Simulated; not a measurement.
`CC(C)C=O` + `C[O][Zr]([NH2])([Cl])[O]C` → `C[O][Zr]([Cl])([NH]C(C)C)[O]C` + `C=O`  (substitution at a C–C bond)

Program: an electronic-structure code. Geometries: PBE0-D4/def2-TZVP. ΔE: electronic, gas phase. CCSD(T)/CBS adds triple-zeta CCSD(T) − MP2 to the extrapolated MP2 energy (def2 sets, frozen cores). This one scheme is used for every species. Functionals use def2-TZVPP. HSE06 is defined as in plane-wave codes. Elements past krypton have def2 core potentials. For Zr outer-core shells are correlated without core-valence functions, which leaves a few kJ/mol of doubt a bond. One conformer a species, not always the lowest.

```csv
level,ΔE (kJ/mol),difference from CCSD(T)/CBS
PBE0-D4,57.6,5.8
r2SCANh-D4,60.6,8.8
ωB97M-V,57.7,5.9
PBE-QIDH,59.0,7.2
revPBE,68.1,16.3
BLYP,67.0,15.2
PBE0,65.9,14.1
HSE06,65.7,13.9
LC-ωPBE,67.5,15.7
CCSD(T)/def2-SVP,36.4,-15.4
HF/def2-TZVPP,69.4,17.6
SCS-MP2/def2-TZVPP,49.5,-2.3
HF/def2-QZVPP,69.7,17.9
MP2/def2-QZVPP,51.2,-0.6
SCS-MP2/def2-QZVPP,51.8,0.0
CCSD/CBS(def2),55.4,3.6
CCSD(T)/CBS,51.8,0
```

Largest T1 diagnostic among the species: 0.016.

At CCSD(T), def2-SVP lies −15.4 kJ/mol from the extrapolated value and def2-TZVPP −3.6 kJ/mol. Leaving LDA and LC-ωPBE aside and taking each functional with its dispersion term where it has one, the values, not all of them listed here, spread over 9.9 kJ/mol, from BLYP-D4 to r2SCAN0-D4. LDA lies −4.3 kJ/mol from PBE without D4. The D4 term adds −13.2 kJ/mol with B3LYP and −8.3 kJ/mol with PBE0; it sums over pairs of atoms, weighted by their polarisabilities, and B3LYP, whose exchange is more repulsive, gets the larger term.

B3LYP here is the variant with VWN-RPA as its local correlation; programs differ in this.

CCSD(T)/CBS has its own doubt, a few kJ/mol and more with outer-core shells, so smaller differences from it don't rank the levels.

Wall times of runs on species here (4 to 24 atoms): r2SCAN0-D4/def2-TZVPP single point (4 runs), 0.7 to 22 s each on 2 to 4 threads, plus one NVIDIA H100 GPU for 2 of the runs; PBE0-D4/def2-TZVP vibrational analysis (3 runs), 4 s to 4.4 min each on 2 to 4 threads, plus one NVIDIA H100 GPU for one of the runs. They ran on AMD EPYC 7R13 or Intel Xeon Platinum 8375C (where recorded). Some hosts and some GPUs were shared with other jobs. The program was a development build.
